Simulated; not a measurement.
Results of a calculation; reference values are marked as such.
All-electron atom: the antimony ion Sb21+ in [Ar] 3d10 4s2.

Level of theory: Dirac Kohn-Sham, LDA (Slater exchange, VWN5 correlation), spin-unpolarised, spherical densities, finite nucleus; Fermi nuclear charge, rms radius 4.6802 fm (a radial shooting solver on a logarithmic mesh with Libxc functionals).

Energy parts (eV):
| part | energy |
|---|---|
| total | -171072.930 |
| kinetic | 180727.984 |
| electron-nucleus | -396331.663 |
| Hartree | 48449.394 |
| exchange-correlation | -3918.644 |

Orbitals (lengths in bohr, moments of r in powers of bohr; <r^-3> diverges for s and p1/2):
orbital  occ.  eigenvalue (eV)      <r^4>     <r^2>  <r^-3>      <r>
1s1/2       2        -30872.60  3.134e-06  0.001096       -  0.02845
2s1/2       2        -5213.417  0.0005364   0.01765       -   0.1221
2p1/2       2        -4922.304  0.0003436   0.01307       -   0.1031
2p3/2       4        -4669.997  0.0004063   0.01436    4607   0.1086
3s1/2       2        -1480.077    0.02240    0.1218       -   0.3264
3p1/2       2        -1361.132    0.02123    0.1159       -   0.3160
3p3/2       4        -1313.025    0.02403    0.1236   896.9   0.3267
3d3/2       4        -1104.055    0.01906    0.1031   143.6   0.2956
3d5/2       6        -1093.850    0.01981    0.1053   133.7   0.2990
4s1/2       2        -648.0244     0.3986    0.5353       -   0.6907
4p1/2       0        -602.5256     0.4313    0.5527       -   0.6997
4p3/2       0        -589.0968     0.4704    0.5779   253.6   0.7156
5s1/2       0        -363.6918      3.434     1.600       -    1.197

The highest occupied level is 4s1/2 at -648.02 eV. Summed over all electrons, <r^2> = 3.206 bohr^2, which gives a Langevin (diamagnetic) susceptibility term of -2.54 x 10^-6 cm^3/mol.

The calculation behind this needed 0.12 s (wall time) on one thread of Arm Neoverse N1. The host was shared with other jobs, which can slow a run.
